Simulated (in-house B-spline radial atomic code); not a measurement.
Orbital energies and mean radii along the 69-electron series, configuration [Xe] 4f14 5d1. The effective charge is n√(-2ε), a non-relativistic measure. Computed with a radial B-spline atomic code at the basis-set limit: non-relativistic Hartree-Fock, average of the configuration, point nuclei.

For ions that NIST doesn't list, the configuration is carried over from the isoelectronic series.

This level leaves out relativity, spin-orbit splitting included, which matters for heavy ions.

```json
{"ion": "Cf29+", "Z": "98", "energy of 4p (Eh)": "-75.508", "mean radius of 4p (bohr)": "0.33047", "energy of 3d (Eh)": "-192.38", "mean radius of 3d (bohr)": "0.13045", "energy of 4f (Eh)": "-50.78", "mean radius of 4f (bohr)": "0.30421", "effective charge of 4p": "49.155"}
{"ion": "Es30+", "Z": "99", "energy of 4p (Eh)": "-78.721", "mean radius of 4p (bohr)": "0.32583", "energy of 3d (Eh)": "-198.85", "mean radius of 3d (bohr)": "0.12888", "energy of 4f (Eh)": "-53.549", "mean radius of 4f (bohr)": "0.29878", "effective charge of 4p": "50.19"}
{"ion": "Fm31+", "Z": "100", "energy of 4p (Eh)": "-81.998", "mean radius of 4p (bohr)": "0.32131", "energy of 3d (Eh)": "-205.45", "mean radius of 3d (bohr)": "0.12734", "energy of 4f (Eh)": "-56.382", "mean radius of 4f (bohr)": "0.29355", "effective charge of 4p": "51.225"}
{"ion": "Md32+", "Z": "101", "energy of 4p (Eh)": "-85.34", "mean radius of 4p (bohr)": "0.31691", "energy of 3d (Eh)": "-212.15", "mean radius of 3d (bohr)": "0.12584", "energy of 4f (Eh)": "-59.28", "mean radius of 4f (bohr)": "0.28852", "effective charge of 4p": "52.258"}
{"ion": "No33+", "Z": "102", "energy of 4p (Eh)": "-88.747", "mean radius of 4p (bohr)": "0.31263", "energy of 3d (Eh)": "-218.97", "mean radius of 3d (bohr)": "0.12437", "energy of 4f (Eh)": "-62.243", "mean radius of 4f (bohr)": "0.28366", "effective charge of 4p": "53.291"}
{"ion": "Lr34+", "Z": "103", "energy of 4p (Eh)": "-92.217", "mean radius of 4p (bohr)": "0.30846", "energy of 3d (Eh)": "-225.9", "mean radius of 3d (bohr)": "0.12294", "energy of 4f (Eh)": "-65.27", "mean radius of 4f (bohr)": "0.27898", "effective charge of 4p": "54.323"}
{"ion": "Rf35+", "Z": "104", "energy of 4p (Eh)": "-95.751", "mean radius of 4p (bohr)": "0.3044", "energy of 3d (Eh)": "-232.95", "mean radius of 3d (bohr)": "0.12154", "energy of 4f (Eh)": "-68.361", "mean radius of 4f (bohr)": "0.27446", "effective charge of 4p": "55.354"}
{"ion": "Db36+", "Z": "105", "energy of 4p (Eh)": "-99.35", "mean radius of 4p (bohr)": "0.30045", "energy of 3d (Eh)": "-240.1", "mean radius of 3d (bohr)": "0.12017", "energy of 4f (Eh)": "-71.516", "mean radius of 4f (bohr)": "0.27009", "effective charge of 4p": "56.384"}
{"ion": "Sg37+", "Z": "106", "energy of 4p (Eh)": "-103.01", "mean radius of 4p (bohr)": "0.29659", "energy of 3d (Eh)": "-247.37", "mean radius of 3d (bohr)": "0.11882", "energy of 4f (Eh)": "-74.735", "mean radius of 4f (bohr)": "0.26587", "effective charge of 4p": "57.414"}
{"ion": "Bh38+", "Z": "107", "energy of 4p (Eh)": "-106.74", "mean radius of 4p (bohr)": "0.29283", "energy of 3d (Eh)": "-254.76", "mean radius of 3d (bohr)": "0.11751", "energy of 4f (Eh)": "-78.018", "mean radius of 4f (bohr)": "0.26179", "effective charge of 4p": "58.443"}
{"ion": "Hs39+", "Z": "108", "energy of 4p (Eh)": "-110.53", "mean radius of 4p (bohr)": "0.28916", "energy of 3d (Eh)": "-262.26", "mean radius of 3d (bohr)": "0.11623", "energy of 4f (Eh)": "-81.365", "mean radius of 4f (bohr)": "0.25783", "effective charge of 4p": "59.472"}
{"ion": "Mt40+", "Z": "109", "energy of 4p (Eh)": "-114.38", "mean radius of 4p (bohr)": "0.28558", "energy of 3d (Eh)": "-269.86", "mean radius of 3d (bohr)": "0.11497", "energy of 4f (Eh)": "-84.776", "mean radius of 4f (bohr)": "0.254", "effective charge of 4p": "60.499"}
{"ion": "Ds41+", "Z": "110", "energy of 4p (Eh)": "-118.3", "mean radius of 4p (bohr)": "0.28209", "energy of 3d (Eh)": "-277.59", "mean radius of 3d (bohr)": "0.11374", "energy of 4f (Eh)": "-88.251", "mean radius of 4f (bohr)": "0.25029", "effective charge of 4p": "61.527"}
{"ion": "Rg42+", "Z": "111", "energy of 4p (Eh)": "-122.28", "mean radius of 4p (bohr)": "0.27868", "energy of 3d (Eh)": "-285.42", "mean radius of 3d (bohr)": "0.11254", "energy of 4f (Eh)": "-91.79", "mean radius of 4f (bohr)": "0.24669", "effective charge of 4p": "62.553"}
{"ion": "Cn43+", "Z": "112", "energy of 4p (Eh)": "-126.32", "mean radius of 4p (bohr)": "0.27535", "energy of 3d (Eh)": "-293.37", "mean radius of 3d (bohr)": "0.11136", "energy of 4f (Eh)": "-95.392", "mean radius of 4f (bohr)": "0.2432", "effective charge of 4p": "63.579"}
{"ion": "Fl45+", "Z": "114", "energy of 4p (Eh)": "-134.6", "mean radius of 4p (bohr)": "0.26893", "energy of 3d (Eh)": "-309.6", "mean radius of 3d (bohr)": "0.10908", "energy of 4f (Eh)": "-102.79", "mean radius of 4f (bohr)": "0.23651", "effective charge of 4p": "65.629"}
{"ion": "Mc46+", "Z": "115", "energy of 4p (Eh)": "-138.83", "mean radius of 4p (bohr)": "0.26583", "energy of 3d (Eh)": "-317.89", "mean radius of 3d (bohr)": "0.10797", "energy of 4f (Eh)": "-106.58", "mean radius of 4f (bohr)": "0.23331", "effective charge of 4p": "66.654"}
{"ion": "Lv47+", "Z": "116", "energy of 4p (Eh)": "-143.13", "mean radius of 4p (bohr)": "0.2628", "energy of 3d (Eh)": "-326.28", "mean radius of 3d (bohr)": "0.10688", "energy of 4f (Eh)": "-110.44", "mean radius of 4f (bohr)": "0.2302", "effective charge of 4p": "67.677"}
{"ion": "Ts48+", "Z": "117", "energy of 4p (Eh)": "-147.49", "mean radius of 4p (bohr)": "0.25983", "energy of 3d (Eh)": "-334.79", "mean radius of 3d (bohr)": "0.10582", "energy of 4f (Eh)": "-114.36", "mean radius of 4f (bohr)": "0.22718", "effective charge of 4p": "68.701"}
{"ion": "Og49+", "Z": "118", "energy of 4p (Eh)": "-151.92", "mean radius of 4p (bohr)": "0.25693", "energy of 3d (Eh)": "-343.41", "mean radius of 3d (bohr)": "0.10477", "energy of 4f (Eh)": "-118.34", "mean radius of 4f (bohr)": "0.22423", "effective charge of 4p": "69.723"}
```

(1) How does the screening of 4p change?

## Answers

(1) Z less the effective charge goes from 48.84 at Z = 98 to 48.28 at Z = 118.

Time and hardware: 20 timed runs behind this needed 0.07 to 0.21 s of wall time each (median 0.09 s), on one thread (processor not recorded).
